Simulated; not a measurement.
Input for the program:
Input:
```yaml
crystal:
  periodic: [false, false, false]
  atoms:
    - {symbol: S, position_ang: [0.00000000, 0.00000000, 0.00000000]}
basis:
  gaussian:
    orbitals: cc-pV_T+d_Z.json
hamiltonian:
  xc: {name: SVWN5}
total_charge: -1
magnetization: {spin_polarized: true, initial_magnetization: 1}
```
The basis file holds cc-pV(T+d)Z in the JSON format of the Basis Set Exchange.

Task: What does this run give for the total energy, <S^2>, number of basis functions?

Result: 
total energy: -396.8071 Eh
<S^2>: 0.752
number of basis functions: 39

A gas-phase anion may not be bound at this level; its values then depend on the basis.
